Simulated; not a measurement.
Species: Mt. Configuration: [Hg] 5f14 6p5.75 6d7.25 7s2 (fractional occupations, a model configuration).

All-electron calculation, scalar-relativistic Kohn-Sham, PBE, spin-polarised, spherical densities, point nucleus; open shells are filled with parallel spins first (spin-orbit coupling, left out, can overturn this in heavy ions). Program: a radial shooting solver on a logarithmic mesh with Libxc functionals.

Energy parts (eV):
part                       energy
total                 -1189189.48
kinetic                1561056.61
electron-nucleus      -3159229.12
Hartree                 426650.38
exchange-correlation    -17667.36

Orbitals (lengths in bohr, moments of r in powers of bohr; <r^-3> diverges for s and p1/2):
[
 {"orbital": "1s up", "occ.": "1", "eigenvalue (eV)": "-179640.6", "<r^2>": "0.0001529", "<1/r>": "178.3", "<r^-3>": "-", "<r>": "0.01026"},
 {"orbital": "1s down", "occ.": "1", "eigenvalue (eV)": "-179640.6", "<r^2>": "0.0001529", "<1/r>": "178.3", "<r^-3>": "-", "<r>": "0.01026"},
 {"orbital": "2s up", "occ.": "1", "eigenvalue (eV)": "-36087.15", "<r^2>": "0.002235", "<1/r>": "41.93", "<r^-3>": "-", "<r>": "0.04311"},
 {"orbital": "2s down", "occ.": "1", "eigenvalue (eV)": "-36087.06", "<r^2>": "0.002235", "<1/r>": "41.93", "<r^-3>": "-", "<r>": "0.04311"},
 {"orbital": "2p up", "occ.": "3", "eigenvalue (eV)": "-27448.71", "<r^2>": "0.002286", "<1/r>": "30.22", "<r^-3>": "102100", "<r>": "0.04307"},
 {"orbital": "2p down", "occ.": "3", "eigenvalue (eV)": "-27448.62", "<r^2>": "0.002286", "<1/r>": "30.22", "<r^-3>": "102100", "<r>": "0.04307"},
 {"orbital": "3s up", "occ.": "1", "eigenvalue (eV)": "-9587.562", "<r^2>": "0.01452", "<1/r>": "14.97", "<r^-3>": "-", "<r>": "0.1124"},
 {"orbital": "3s down", "occ.": "1", "eigenvalue (eV)": "-9587.522", "<r^2>": "0.01452", "<1/r>": "14.97", "<r^-3>": "-", "<r>": "0.1124"},
 {"orbital": "3p up", "occ.": "3", "eigenvalue (eV)": "-7278.067", "<r^2>": "0.01721", "<1/r>": "11.81", "<r^-3>": "26560", "<r>": "0.1216"},
 {"orbital": "3p down", "occ.": "3", "eigenvalue (eV)": "-7278.027", "<r^2>": "0.01721", "<1/r>": "11.81", "<r^-3>": "26560", "<r>": "0.1216"},
 {"orbital": "3d up", "occ.": "5", "eigenvalue (eV)": "-5831.119", "<r^2>": "0.01464", "<1/r>": "10.68", "<r^-3>": "2419", "<r>": "0.1120"},
 {"orbital": "3d down", "occ.": "5", "eigenvalue (eV)": "-5831.053", "<r^2>": "0.01464", "<1/r>": "10.68", "<r^-3>": "2419", "<r>": "0.1120"},
 {"orbital": "4s up", "occ.": "1", "eigenvalue (eV)": "-2690.849", "<r^2>": "0.06509", "<1/r>": "6.535", "<r^-3>": "-", "<r>": "0.2401"},
 {"orbital": "4s down", "occ.": "1", "eigenvalue (eV)": "-2690.768", "<r^2>": "0.06509", "<1/r>": "6.535", "<r^-3>": "-", "<r>": "0.2401"},
 {"orbital": "4p up", "occ.": "3", "eigenvalue (eV)": "-1944.701", "<r^2>": "0.08173", "<1/r>": "5.345", "<r^-3>": "7613", "<r>": "0.2683"},
 {"orbital": "4p down", "occ.": "3", "eigenvalue (eV)": "-1944.627", "<r^2>": "0.08173", "<1/r>": "5.345", "<r^-3>": "7613", "<r>": "0.2683"},
 {"orbital": "4d up", "occ.": "5", "eigenvalue (eV)": "-1393.641", "<r^2>": "0.08815", "<1/r>": "4.792", "<r^-3>": "651.2", "<r>": "0.2770"},
 {"orbital": "4d down", "occ.": "5", "eigenvalue (eV)": "-1393.554", "<r^2>": "0.08814", "<1/r>": "4.792", "<r^-3>": "651.2", "<r>": "0.2770"},
 {"orbital": "4f up", "occ.": "7", "eigenvalue (eV)": "-870.1960", "<r^2>": "0.08041", "<1/r>": "4.439", "<r^-3>": "152.5", "<r>": "0.2640"},
 {"orbital": "4f down", "occ.": "7", "eigenvalue (eV)": "-870.1134", "<r^2>": "0.08041", "<1/r>": "4.439", "<r^-3>": "152.5", "<r>": "0.2640"},
 {"orbital": "5s up", "occ.": "1", "eigenvalue (eV)": "-674.6332", "<r^2>": "0.2544", "<1/r>": "3.074", "<r^-3>": "-", "<r>": "0.4770"},
 {"orbital": "5s down", "occ.": "1", "eigenvalue (eV)": "-674.4409", "<r^2>": "0.2544", "<1/r>": "3.074", "<r^-3>": "-", "<r>": "0.4770"},
 {"orbital": "5p up", "occ.": "3", "eigenvalue (eV)": "-429.3109", "<r^2>": "0.3405", "<1/r>": "2.521", "<r^-3>": "2121", "<r>": "0.5509"},
 {"orbital": "5p down", "occ.": "3", "eigenvalue (eV)": "-429.1455", "<r^2>": "0.3405", "<1/r>": "2.521", "<r^-3>": "2120", "<r>": "0.5510"},
 {"orbital": "5d up", "occ.": "5", "eigenvalue (eV)": "-231.7044", "<r^2>": "0.4428", "<1/r>": "2.144", "<r^-3>": "158.0", "<r>": "0.6252"},
 {"orbital": "5d down", "occ.": "5", "eigenvalue (eV)": "-231.5344", "<r^2>": "0.4424", "<1/r>": "2.145", "<r^-3>": "158.1", "<r>": "0.6250"},
 {"orbital": "6s up", "occ.": "1", "eigenvalue (eV)": "-113.9289", "<r^2>": "1.106", "<1/r>": "1.365", "<r^-3>": "-", "<r>": "0.9959"},
 {"orbital": "6s down", "occ.": "1", "eigenvalue (eV)": "-113.1412", "<r^2>": "1.098", "<1/r>": "1.370", "<r^-3>": "-", "<r>": "0.9927"},
 {"orbital": "6p up", "occ.": "3", "eigenvalue (eV)": "-51.5091", "<r^2>": "1.781", "<1/r>": "1.038", "<r^-3>": "386.0", "<r>": "1.260"},
 {"orbital": "5f up", "occ.": "7", "eigenvalue (eV)": "-50.5790", "<r^2>": "0.7064", "<1/r>": "1.678", "<r^-3>": "25.22", "<r>": "0.7763"},
 {"orbital": "5f down", "occ.": "7", "eigenvalue (eV)": "-50.2055", "<r^2>": "0.7002", "<1/r>": "1.683", "<r^-3>": "25.36", "<r>": "0.7734"},
 {"orbital": "6p down", "occ.": "2.75", "eigenvalue (eV)": "-50.1156", "<r^2>": "1.768", "<1/r>": "1.044", "<r^-3>": "392.1", "<r>": "1.255"},
 {"orbital": "7s up", "occ.": "1", "eigenvalue (eV)": "-8.7392", "<r^2>": "7.876", "<1/r>": "0.4821", "<r^-3>": "-", "<r>": "2.634"},
 {"orbital": "7s down", "occ.": "1", "eigenvalue (eV)": "-7.6092", "<r^2>": "8.415", "<1/r>": "0.4669", "<r^-3>": "-", "<r>": "2.717"},
 {"orbital": "6d up", "occ.": "5", "eigenvalue (eV)": "-6.7071", "<r^2>": "4.498", "<1/r>": "0.6643", "<r^-3>": "14.17", "<r>": "1.953"},
 {"orbital": "6d down", "occ.": "2.25", "eigenvalue (eV)": "-5.1367", "<r^2>": "4.830", "<1/r>": "0.6523", "<r^-3>": "13.74", "<r>": "2.009"}
]

The highest occupied level is 6d down at -5.137 eV. The density falls to 0.001 e/bohr^3 at r = 4.52 bohr. Summed over all electrons, <r^2> = 81.81 bohr^2, which gives a Langevin (diamagnetic) susceptibility term of -64.8 x 10^-6 cm^3/mol. Spin moment in Bohr magnetons: 3.

Run time: the run behind this took 0.46 s of wall time on one thread (processor not recorded).
